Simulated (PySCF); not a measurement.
Parent: `[BH:1]1[CH:2]=[CH:3][CH:4]=[CH:5]1`, C4H5B.

Computed, not measured: PySCF, BHandHLYP/cc-pVDZ geometry optimisation, gas phase. One conformer each, not checked by frequencies here.

| coordinate of the parent | value |
| --- | --- |
| B1–C2 | 1.579 Å |
| C2=C3 | 1.337 Å |
| C3–C4 | 1.511 Å |
| C4=C5 | 1.337 Å |
| B1–C5 | 1.579 Å |
| C2–B1–C5 | 104.6° |
| B1–C2–C3 | 106.0° |
| C2–C3–C4 | 111.7° |
| C3–C4–C5 | 111.7° |
| B1–C5–C4 | 106.0° |

**Question.** How does the shared frame change in `[CH3:1][O:2][C:3]1=[CH:4][BH:5][CH:6]=[CH:7]1` with C1–O2–C3–C4 0°, C5H7BO? Atoms pair as B1 = B5, C2 = C4, C3 = C3, C4 = C7, C5 = C6 (parent first).

**Answer.** 
```csv
parent,relative,value in the relative,change
B1–C2,B5–C4,1.535 Å,-0.044
C2=C3,C4=C3,1.355 Å,+0.018
C3–C4,C3–C7,1.506 Å,-0.005
C4=C5,C7=C6,1.331 Å,-0.006
B1–C5,B5–C6,1.602 Å,+0.023
C2–B1–C5,C4–B5–C6,105.7°,+1.1
B1–C2–C3,B5–C4–C3,104.8°,-1.2
C2–C3–C4,C4–C3–C7,113.4°,+1.7
C3–C4–C5,C3–C7–C6,110.1°,-1.6
B1–C5–C4,B5–C6–C7,106.0°,0.0
```

Of the parent's bonds, B1–C2 changes most (-0.044 Å). Bonds of the relative outside the shared frame: C1–O2 1.413, O2–C3 1.322 Å. Point group C2v → Cs.

**Question.** How does the shared frame change in `[CH3:1][O:2][C:3]1=[CH:4][CH:5]=[CH:6][BH:7]1` with C1–O2–C3–C4 180°, C5H7BO? Atoms pair as B1 = B7, C2 = C3, C3 = C4, C4 = C5, C5 = C6 (parent first).

**Answer.** 
```
  parent  relative  value in the relative  change
   B1–C2     B7–C3                1.615 Å  +0.036
   C2=C3     C3=C4                1.339 Å  +0.002
   C3–C4     C4–C5                1.496 Å  -0.015
   C4=C5     C5=C6                1.346 Å  +0.009
   B1–C5     B7–C6                1.549 Å  -0.030
C2–B1–C5  C3–B7–C6                 104.1°    -0.5
B1–C2–C3  B7–C3–C4                 106.6°    +0.6
C2–C3–C4  C3–C4–C5                 109.8°    -1.9
C3–C4–C5  C4–C5–C6                 114.0°    +2.3
B1–C5–C4  B7–C6–C5                 105.6°    -0.4
```

Of the parent's bonds, B1–C2 changes most (+0.036 Å). Bonds of the relative outside the shared frame: C1–O2 1.406, O2–C3 1.343 Å. Point group C2v → Cs.

Cost: 3 timed runs behind this (BHandHLYP/cc-pVDZ geometry optimisation; inputs of 10 to 14 atoms) took 21 to 49 s of wall time each, on one thread of various Arm Neoverse and Intel Xeon processors. The hosts were shared, so the times are rough.
